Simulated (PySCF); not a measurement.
**`N#C[C@H]1C[C@H](F)CCO1`, C$_{6}$H$_{8}$FNO**

Geometry:
| atom | x (Å) | y (Å) | z (Å) |
| --- | --- | --- | --- |
| N1 | 2.384 | -1.410 | -1.328 |
| C2 | 1.860 | -0.965 | -0.416 |
| C3 | 1.164 | -0.398 | 0.734 |
| C4 | 0.758 | 1.054 | 0.423 |
| C5 | -0.339 | 1.047 | -0.637 |
| F6 | -0.783 | 2.339 | -0.842 |
| C7 | -1.498 | 0.170 | -0.175 |
| C8 | -0.964 | -1.227 | 0.143 |
| O9 | 0.057 | -1.187 | 1.119 |
| H10 | 1.850 | -0.425 | 1.591 |
| H11 | 0.367 | 1.516 | 1.332 |
| H12 | 1.622 | 1.624 | 0.080 |
| H13 | 0.053 | 0.705 | -1.606 |
| H14 | -2.265 | 0.112 | -0.947 |
| H15 | -1.936 | 0.612 | 0.723 |
| H16 | -1.746 | -1.853 | 0.574 |
| H17 | -0.591 | -1.702 | -0.777 |

Computed with TDDFT B3LYP/def2-SVPD circular dichroism and optical rotation, one conformer, gas phase in PySCF. Geometry: GFN2-xTB.

Stereocentres: C3 R, C5 R.

Question: Give the optical rotatory dispersion at 633, 589.3, 546, 436, 405, 365, 355 nm.

Answer: [α] in deg dm⁻¹ (g/mL)⁻¹:
```csv
λ (nm),origin-invariant length gauge,modified velocity gauge,length gauge (centre of mass),isotropic polarisability (au)
633,-70.0,-62.6,-71.1,76.3
589.3,-81.4,-72.9,-82.7,76.5
546,-95.8,-85.8,-97.4,76.8
436,-156.9,-140.6,-159.5,77.9
405,-185.3,-166.2,-188.4,78.4
365,-235.6,-211.5,-239.6,79.2
355,-251.5,-225.8,-255.8,79.5
```

Question: And for the mirror image at 589.3 nm?

Answer: +81.4 deg dm⁻¹ (g/mL)⁻¹ (origin-invariant length gauge): the same size and the opposite sign.

Question: What is the molar rotation [Φ] = [α]·M/100 of the geometry above at 589.3 nm?

Answer: With M = 129.13 g/mol, -105.1 deg cm² dmol⁻¹ (origin-invariant length gauge).

The first excitation lies at 6.81 eV (182 nm) with R = -3.1 × 10⁻⁴⁰ esu² cm² (velocity form).

Cost: a run of the PySCF calculation behind this (17 atoms in its input) took 77 s on one thread of Arm Neoverse V2, with a peak memory of 1 GiB. The host was shared with other jobs.
